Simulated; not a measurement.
A geometry optimisation was started from the structure below. [SiH2F]+, start shape: T-shaped, trans H/H.

```xyz
4

Si    -0.4251     0.0000     0.0000
H     -0.4251     0.0000     1.4374
H     -0.4251     0.0000    -1.4374
F      1.2754     0.0000     0.0000
```
Charge +1, spin multiplicity 1.

Task: What does the optimisation end at, by frozen-core CCSD(T)/def2-TZVP, restricted?

Result: After 7 energy evaluations the energy has fallen by 35.5 kcal/mol and the intended bonds are there, in a shape that is trigonal planar. The end point (C2v): minimum.

Final geometry:
Distances (Å): Si1–H2 1.462, Si1–H3 1.462, Si1–F4 1.538; angles (°): H2–Si1–H3 127.5, H2–Si1–F4 116.3, H3–Si1–F4 116.3.

Bonds are judged by distance (1.2 times the sum of covalent radii, 1.32 for bridging hydrogen, 1.5 where pieces are held stiffly; atoms across a flat four-ring of two O, N, S or halogen bridges, and doubly bridged s-block atoms, are not joined).
